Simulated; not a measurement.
`FB(F)I` + `C=N` → `C=NB(F)F` + HI  (ligand exchange at a B–I bond)

Program: an electronic-structure code. Geometries: PBE0-D4/def2-TZVP. ΔE: electronic, gas phase. CBS: MP2 limit from def2 TZ/QZ plus the TZ coupled-cluster correction, frozen cores. This one scheme is used for every species. Functionals use def2-TZVPP. B3LYP here is the variant with VWN-RPA as its local correlation; programs differ in this. Elements past krypton have def2 core potentials. For I outer-core shells are correlated without core-valence functions, which leaves a few kJ/mol of doubt a bond. One conformer a species, not always the lowest.

`FB(F)I`:

Cartesian coordinates in Å:
```
F 0.094 1.415 -0.078
B -0.066 0.132 0.132
F -0.665 -0.264 1.227
I 0.636 -1.283 -1.281
```

`C=N`:

Z-matrix (Å, degrees):
```
C
N 1 1.261
H 1 1.096 2 124.9
H 1 1.092 2 118.8 3 -180.0
H 2 1.021 1 111.0 3 -0.0
```

`C=NB(F)F`:

Z-matrix (Å, degrees):
```
C
N 1 1.246
H 1 1.097 2 123.4
H 1 1.094 2 120.5 3 -180.0
B 2 1.401 1 142.5 3 -0.0
F 5 1.325 2 121.0 1 93.0
F 5 1.325 2 121.0 1 -93.0
```

HI:

Cartesian coordinates in Å:
```
I -0.526 -0.557 -0.247
H 0.526 0.557 0.247
```

```json
{"level": "PBE-D4", "ΔE (kJ/mol)": "-17.7", "difference from CCSD(T)/CBS": "-3.3"}
{"level": "B97M-V", "ΔE (kJ/mol)": "-23.1", "difference from CCSD(T)/CBS": "-8.7"}
{"level": "B3LYP-D4", "ΔE (kJ/mol)": "-25.7", "difference from CCSD(T)/CBS": "-11.3"}
{"level": "r2SCANh-D4", "ΔE (kJ/mol)": "-20.7", "difference from CCSD(T)/CBS": "-6.3"}
{"level": "CAM-B3LYP-D4", "ΔE (kJ/mol)": "-29.6", "difference from CCSD(T)/CBS": "-15.2"}
{"level": "ωB97M-V", "ΔE (kJ/mol)": "-20.0", "difference from CCSD(T)/CBS": "-5.6"}
{"level": "revPBE", "ΔE (kJ/mol)": "-15.0", "difference from CCSD(T)/CBS": "-0.6"}
{"level": "r2SCANh", "ΔE (kJ/mol)": "-20.6", "difference from CCSD(T)/CBS": "-6.2"}
{"level": "HF/def2-SVP", "ΔE (kJ/mol)": "-42.1", "difference from CCSD(T)/CBS": "-27.7"}
{"level": "MP2/def2-SVP", "ΔE (kJ/mol)": "-28.2", "difference from CCSD(T)/CBS": "-13.8"}
{"level": "HF/def2-TZVPP", "ΔE (kJ/mol)": "-29.3", "difference from CCSD(T)/CBS": "-14.9"}
{"level": "CCSD/def2-TZVPP", "ΔE (kJ/mol)": "-19.1", "difference from CCSD(T)/CBS": "-4.7"}
{"level": "CCSD(T)/def2-TZVPP", "ΔE (kJ/mol)": "-16.2", "difference from CCSD(T)/CBS": "-1.8"}
{"level": "HF/def2-QZVPP", "ΔE (kJ/mol)": "-29.0", "difference from CCSD(T)/CBS": "-14.6"}
{"level": "MP2/def2-QZVPP", "ΔE (kJ/mol)": "-9.8", "difference from CCSD(T)/CBS": "4.6"}
{"level": "SCS-MP2/def2-QZVPP", "ΔE (kJ/mol)": "-13.6", "difference from CCSD(T)/CBS": "0.8"}
{"level": "CCSD(T)/CBS", "ΔE (kJ/mol)": "-14.4", "difference from CCSD(T)/CBS": "0"}
```

Largest T1 diagnostic among the species: 0.013.

At CCSD(T), def2-SVP lies −16.0 kJ/mol from the extrapolated value and def2-TZVPP −1.8 kJ/mol. In def2-TZVPP, CCSD(T) changes the Hartree–Fock value by +13.1 kJ/mol (the triples alone add +3.0 kJ/mol) and MP2 changes it by +18.4 kJ/mol.

CCSD(T)/CBS has its own doubt, a few kJ/mol and more with outer-core shells, so smaller differences from it don't rank the levels.

Wall-clock times of runs on species here (2 to 7 atoms): PBE0-D4/def2-TZVPP single point (4 runs), 0.35 to 7.5 s each on 2 threads; B3LYP-D4/def2-TZVPP single point (4 runs), 0.4 to 8.5 s each on 2 threads; r2SCANh-D4/def2-TZVPP single point (4 runs), 0.65 to 17 s each on 2 threads; wB97M-V/def2-TZVPP single point (4 runs), 1.2 to 33 s each on 2 threads; CCSD(T)/def2-QZVPP single point (3 runs), 2.6 to 35 s each on 2 threads, plus one NVIDIA H100 GPU for one of the runs; PBE0-D4/def2-TZVP vibrational analysis (4 runs), 3.6 s to 2.7 min each on 2 threads. The processor was Arm Neoverse V2 (where recorded). Some hosts and some GPUs were shared, and the program was a development build.
